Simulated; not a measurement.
Ideal-gas functions of AlFH₅NSi, SMILES `[NH2][Al]([F])[SiH3]` at 400 K and 1 bar, from a frequency run at PBE0-D4/def2-TZVP.

Molar mass 93.11 g/mol, point group Cs (symmetry number 1), electronic degeneracy 1, moments of inertia 83.435, 203.91, 281.515 u Å². Harmonic wavenumbers (cm⁻¹, unscaled): 50, 115, 190, 196, 377, 378, 416, 461, 464, 648, 779, 869, 888, 938, 939, 1563, 2203, 2213, 2215, 3606, 3699.

Use S(trans) = R[1.5 ln M + 2.5 ln T − 1.1517]; rotational temperatures θ = 24.2544 K / I; S(rot) = R[ln(√π/σ · √(T³/θAθBθC)) + 1.5]; for each mode x = 1.438777 ν̃/T, S = R[x/(eˣ − 1) − ln(1 − e⁻ˣ)] and H = RT x/(eˣ − 1); 1 cm⁻¹ = 0.0119627 kJ/mol; R = 8.31446 J/(mol·K).

**Question.** By hand: the entropy, in J/(mol·K).

**Answer.** Translation 171.5. Rotation: θ = 0.2907, 0.1189, 0.0862 K, giving 116.1. Vibration, mode by mode: 22.59, 15.71, 11.64, 11.39, 6.39, 6.37, 5.70, 5.00, 4.96, 2.94, 2.03, 1.57, 1.48, 1.28, 1.28, 0.20, 0.03, 0.03, 0.03, 0.00, 0.00, in all 100.6. Electronic 0.0. Sum 388.2 J/(mol·K).

**Question.** By hand: H − E and G − E in kJ/mol, counted from the electronic energy.

**Answer.** Zero-point energy ½ × 23207 × 0.0119627 = 138.8; thermal vibration 20.7; translation, rotation and pV give 4 RT = 13.3. H − E = 172.8 kJ/mol, and G − E = 172.8 − 400 × 388.2/1000 = 17.5 kJ/mol.

Vibration gives 26 % of the entropy, 38.3 J/(mol·K) of it from the modes under 150 cm⁻¹: soft modes count most, and the harmonic formula is weakest for them. The sum counts one conformer and one mirror image; others add a mixing term.

Wall-clock times of runs on this molecule (9 atoms): PBE0-D4/def2-TZVP relaxation, 32 s; PBE0-D4/def2-TZVP vibrational analysis, 2.1 min. They ran on 2 threads of Arm Neoverse V2. The hosts were shared with other jobs. The program was a development build.
